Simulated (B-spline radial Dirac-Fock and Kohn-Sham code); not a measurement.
# The free radon atom: differential elastic cross section for positrons at 3.71 keV

Calculated with a radial finite-basis atomic code, using relativistic (Dirac) partial waves in the static field of the Dirac-Fock atom, without polarisation or absorption potentials.

Input of the calculation (task.json; shells as n, l, electrons):

```json
{"items": [{
  "Z": 86,
  "q": 0,
  "cfg": [[1, 0, 2], [2, 0, 2], [2, 1, 6], [3, 0, 2], [3, 1, 6], [3, 2, 10], [4, 0, 2], [4, 1, 6], [4, 2, 10], [4, 3, 14], [5, 0, 2], [5, 1, 6], [5, 2, 10], [6, 0, 2], [6, 1, 6]],
  "A": 222,
  "rrms": 5.6915,
  "do": "elastic",
  "energies": [[3710.0, 1]],
  "theta": [5, 10, 15, 20, 25, 30, 35, 40, 45, 50, 55, 60, 65, 70, 75, 80, 85, 90, 95, 100, 105, 110, 115, 120, 125, 130, 135, 140, 145, 150, 155, 160, 165, 170, 175]
}]}
```

Command: `python xray2_run.py task.json out`

| θ (°) | dσ/dΩ (a₀²/sr) |
| --- | --- |
| 5 | 54.6 |
| 10 | 8.14 |
| 15 | 2.46 |
| 20 | 1.08 |
| 25 | 0.579 |
| 30 | 0.341 |
| 35 | 0.216 |
| 40 | 0.146 |
| 45 | 0.104 |
| 50 | 0.0764 |
| 55 | 0.0583 |
| 60 | 0.0457 |
| 65 | 0.0367 |
| 70 | 0.0300 |
| 75 | 0.0250 |
| 80 | 0.0211 |
| 85 | 0.0181 |
| 90 | 0.0157 |
| 95 | 0.0138 |
| 100 | 0.0122 |
| 105 | 0.0109 |
| 110 | 0.00988 |
| 115 | 0.00900 |
| 120 | 0.00826 |
| 125 | 0.00764 |
| 130 | 0.00713 |
| 135 | 0.00669 |
| 140 | 0.00633 |
| 145 | 0.00603 |
| 150 | 0.00578 |
| 155 | 0.00558 |
| 160 | 0.00542 |
| 165 | 0.00530 |
| 170 | 0.00522 |
| 175 | 0.00517 |

The total elastic cross section is 5.91 a₀², the first transport cross section 0.273 a₀² and the second, weighted with (3/2) sin²θ, 0.543 a₀². The mean deflection is ⟨1 − cos θ⟩ = 0.0461, and 0.95 % of the collisions scatter beyond 90°.
